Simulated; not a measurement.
Consider the redistribution: `BOC(=C)[SiH3]` + `C[SiH]1BS1` → `B[SiH]1BS1` + `C=C([SiH3])OC`.

Gas-phase electronic energies from the program, PBE0-D4/def2-TZVP geometries. CCSD(T)/CBS is the MP2 limit (def2-TZVPP, def2-QZVPP) plus CCSD(T) − MP2 in def2-TZVPP, frozen cores. Functionals use def2-TZVPP. B3LYP here is the variant with VWN-RPA as its local correlation; programs differ in this. Each species was taken in one conformer, which may not be the lowest.

`BOC(=C)[SiH3]`:

Z-matrix (Å, degrees):
```
Si
C 1 1.885
H 1 1.485 2 111.7
H 1 1.484 2 105.3 3 -118.8
H 1 1.485 2 111.7 3 122.4
O 2 1.380 1 121.6 3 -61.0
C 2 1.329 1 121.2 3 119.0
B 6 1.347 2 123.5 1 -0.2
H 7 1.085 2 121.1 1 -180.0
H 7 1.081 2 120.5 1 0.0
H 8 1.193 6 116.8 2 180.0
H 8 1.201 6 120.4 2 -0.0
```

`C[SiH]1BS1`:

Cartesian coordinates in Å:
```
C -0.360 1.389 -0.230
Si 0.555 -0.156 0.269
B -0.214 -1.922 0.408
S 0.560 -1.777 -1.177
H -1.324 1.139 -0.674
H -0.537 2.017 0.648
H 0.219 1.971 -0.950
H 1.913 0.147 0.786
H -0.812 -2.808 0.920
```

`B[SiH]1BS1`:

```xyz
8

B    -0.435    1.619    0.129
Si    0.001   -0.233    0.624
B     0.213   -1.586   -0.791
S     1.805   -1.073   -0.301
H    -1.262    2.247    0.720
H     0.081    2.099   -0.835
H    -0.172   -0.711    2.018
H    -0.231   -2.362   -1.566
```

`C=C([SiH3])OC`:

Cartesian coordinates in Å:
```
C -1.286 -0.116 -0.576
C -0.203 -0.084 0.206
Si -0.269 -0.500 2.036
O 1.051 0.242 -0.194
C 1.227 0.574 -1.552
H -2.239 -0.391 -0.144
H -1.274 0.120 -1.633
H 0.624 -1.650 2.333
H -1.670 -0.846 2.383
H 0.179 0.664 2.844
H 2.284 0.801 -1.680
H 0.628 1.449 -1.824
H 0.950 -0.264 -2.200
```

| level | ΔE (eV) | difference from CCSD(T)/CBS |
| --- | --- | --- |
| PBE-D4 | 2.14 | -0.18 |
| r2SCAN-D4 | 2.23 | -0.09 |
| PBE0-D4 | 2.22 | -0.10 |
| B3LYP-D4 | 2.25 | -0.07 |
| ωB97X-V | 2.27 | -0.05 |
| ωB97M-V | 2.36 | 0.04 |
| B2PLYP | 2.30 | -0.02 |
| PBE | 2.13 | -0.19 |
| r2SCAN | 2.23 | -0.09 |
| PBE0 | 2.21 | -0.11 |
| B3LYP | 2.24 | -0.08 |
| HF/def2-TZVPP | 2.32 | 0.00 |
| MP2/def2-TZVPP | 2.39 | 0.07 |
| SCS-MP2/def2-TZVPP | 2.35 | 0.03 |
| CCSD/def2-TZVPP | 2.30 | -0.02 |
| CCSD(T)/def2-TZVPP | 2.29 | -0.03 |
| HF/def2-QZVPP | 2.33 | 0.01 |
| MP2/def2-QZVPP | 2.41 | 0.09 |
| SCS-MP2/def2-QZVPP | 2.38 | 0.06 |
| HF/CBS(def2) | 2.33 | 0.01 |
| MP2/CBS(def2) | 2.42 | 0.10 |
| CCSD/CBS(def2) | 2.33 | 0.01 |
| CCSD(T)/CBS | 2.32 | 0 |

Largest T1 diagnostic among the species: 0.020.

From PBE to PBE0 (25 % exact exchange), in def2-TZVPP and without D4, ΔE moves by +0.09 eV.

CCSD(T)/CBS has its own doubt, a few kJ/mol and more with outer-core shells, so smaller differences from it don't rank the levels.

Wall times of runs on species here (8 to 13 atoms): PBE-D4/def2-TZVPP single point (4 runs), 2.3 to 3.2 s each on 2 to 4 threads; B3LYP-D4/def2-TZVPP single point (4 runs), 4.2 to 6 s each on 2 to 4 threads; wB97X-V/def2-TZVPP single point (4 runs), 6.5 to 10 s each on 2 to 4 threads; B97M-V/def2-TZVPP single point (2 runs), 11 to 12 s each on 2 threads; PBE0-D4/def2-TZVP relaxation (4 runs), 22 to 29 s each on 2 to 4 threads; PBE0-D4/def2-TZVP vibrational analysis (2 runs), 93 s to 2.2 min each on 2 threads. They ran on AMD EPYC 7B13 or Arm Neoverse V2. The hosts were shared, so the times are rough. The program was a development build.
